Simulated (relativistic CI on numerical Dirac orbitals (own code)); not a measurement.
# Radial parameters of Ra5+

Computed by Dirac-Coulomb-Breit CI, orbitals from a KLI potential per configuration, QED by a radiative potential, valence Slater integrals scaled by 0.85, P86 correlation energy added to each configuration (own radial code, finite nucleus).

Slater integrals F^k, G^k are unscaled and averaged over j, outside the closed core [Xe] 4f14 5d10; ζ comes from projecting the Hamiltonian with its Breit term on Σ l·s of the shell.

- 6s2 6p3: F^2(6p,6p) = 57232, ζ(6p) = 38432 cm⁻¹; <r>(6p) = 1.895, <r^2>(6p) = 4 (bohr units).
- 6s 6p4: F^2(6p,6p) = 57354, G^1(6s,6p) = 71549, ζ(6p) = 38015 cm⁻¹; <r>(6s) = 1.605, <r^2>(6s) = 2.865, <r>(6p) = 1.889, <r^2>(6p) = 3.979 (bohr units).
- 6s2 6p2 6d: F^2(6p,6p) = 57420, ζ(6p) = 39306, F^2(6p,6d) = 44476, G^1(6p,6d) = 48103, G^3(6p,6d) = 30952, ζ(6d) = 2488.6 cm⁻¹; <r>(6p) = 1.885, <r^2>(6p) = 3.963, <r>(6d) = 2.487, <r^2>(6d) = 6.899 (bohr units).

Averages of the first 10 configurations, taken without configuration mixing, which lowers the lowest level and can move excited configurations by several eV; other configurations of the list can lie among them:

```tsv
Configuration	Parity	States	Average energy above the lowest level (eV)
6s2 6p3	odd	20	7.7
6s 6p4	even	30	29.3
6s2 6p2 6d	even	150	31.6
6p5	odd	6	53.6
6s2 6p2 5f	odd	210	29.1
6s2 6p2 6f	odd	210	50.1
6s 6p3 6d	odd	400	52.4
6s2 6p2 7s	even	30	35.1
6s2 6p2 6g	even	270	61.7
6s2 6p2 7p	odd	90	42.0
```

Cost: the calculation behind this took 2.7 s of wall time on one thread of Arm Neoverse V2. The host was shared, so the time is rough.
